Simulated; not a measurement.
Species: the einsteinium ion Es22+. Configuration: [Xe] 4f14 5d9. All-electron calculation, scalar-relativistic Kohn-Sham, r2SCAN, spin-polarised, spherical densities, finite nucleus; open shells are filled with parallel spins first (spin-orbit coupling, left out, can overturn this in heavy ions); meta-GGA in the generalised Kohn-Sham scheme; Fermi nuclear charge, rms radius 5.85 fm (estimated from 0.836 A^(1/3) + 0.57 fm). Program: a radial shooting solver on a logarithmic mesh with Libxc functionals.

Normalised radial functions P(r) = r R(r), r in bohr:

r,5p down,6s up
0.000509,0.0027,0.0794
0.0006734,0.0043,0.0947
0.0008839,0.0065,0.1116
0.00117,0.0101,0.1306
0.001535,0.0155,0.1502
0.002031,0.0239,0.1704
0.002666,0.0364,0.1879
0.003528,0.0555,0.2004
0.004668,0.0839,0.2024
0.006127,0.1235,0.1879
0.008106,0.1797,0.1488
0.01064,0.2506,0.0810
0.01408,0.3366,-0.0205
0.01848,0.4191,-0.1394
0.02445,0.4714,-0.2515
0.03235,0.4396,-0.2984
0.04246,0.2738,-0.2223
0.05618,-0.0527,0.0029
0.07375,-0.4330,0.2819
0.09758,-0.6495,0.4164
0.1281,-0.4230,0.1975
0.1695,0.2614,-0.3031
0.2242,0.8731,-0.5717
0.2943,0.6959,-0.1637
0.3894,-0.3444,0.6059
0.5111,-1.3424,0.7248
0.6763,-1.4739,-0.1831
0.8877,-0.8707,-1.1298
1.175,-0.2716,-1.1267
1.554,-0.0400,-0.4967
2.04,-0.0025,-0.1004
2.699,0.0000,-0.0072

5p down: eigenvalue -754.41 eV, 3 radial nodes at r = 0.0541, 0.154, 0.360 bohr, <r> = 0.628 bohr, 90 % of the charge inside 0.883 bohr. 6s up (empty): eigenvalue -460.61 eV, 5 radial nodes at r = 0.0134, 0.0560, 0.144, 0.312, 0.647 bohr, <r> = 1.01 bohr, 90 % of the charge inside 1.40 bohr.

Cost: the calculation behind this took 0.3 s of wall time on one thread (processor not recorded).
